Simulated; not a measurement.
```yaml
crystal:
  periodic: [false, false, false]
  atoms:
    - {symbol: F, position_ang: [-2.497759, -0.436572, 1.360797]}
    - {symbol: Si, position_ang: [-1.446002, 0.680455, 0.888649]}
    - {symbol: C, position_ang: [-0.376198, 0.063331, -0.468936]}
    - {symbol: Si, position_ang: [0.947210, -1.132465, -0.091616]}
    - {symbol: Si, position_ang: [1.175782, 1.268573, -0.794054]}
    - {symbol: D, position_ang: [-2.241321, 1.856788, 0.459680]}
    - {symbol: H, position_ang: [-0.600997, 1.019809, 2.061889]}
    - {symbol: H, position_ang: [-0.907472, -0.171778, -1.391545]}
    - {symbol: H, position_ang: [1.082926, -1.618389, 1.299930]}
    - {symbol: H, position_ang: [1.282162, -2.151213, -1.105844]}
    - {symbol: H, position_ang: [2.139713, -0.028328, -0.065840]}
    - {symbol: H, position_ang: [1.518856, 0.594587, -2.119110]}
basis:
  gaussian: {orbitals: pcseg-2}
magnetization: {spin_polarized: true, initial_magnetization: 2}
hamiltonian: {xc: {name: PBE}, pseudopotentials: {relativity: none}}
correlation: {method: rpa, electrons: outside_noble_gas}
```

```sh
$ dft run in.yaml --threads 4 --pin off --events-out ev --progress --plain --max-ram 10444MiB
```

It prints (some lines left out):

```
Error: YAML parse error: error: line 9 column 16: `D` is not an element symbol (H … Og, case-exact)
 7 |     - {symbol: Si, position_ang: [0.947210, -1.132465, -0.091616]}
 8 |     - {symbol: Si, position_ang: [1.175782, 1.268573, -0.794054]}
 9 |     - {symbol: D, position_ang: [-2.241321, 1.856788, 0.459680]}
10 |     - {symbol: H, position_ang: [-0.600997, 1.019809, 2.061889]}
11 |     - {symbol: H, position_ang: [-0.907472, -0.171778, -1.391545]}
```

Question: Something in this input is off. What?

Answer: An element symbol is wrong. The program refused the input.
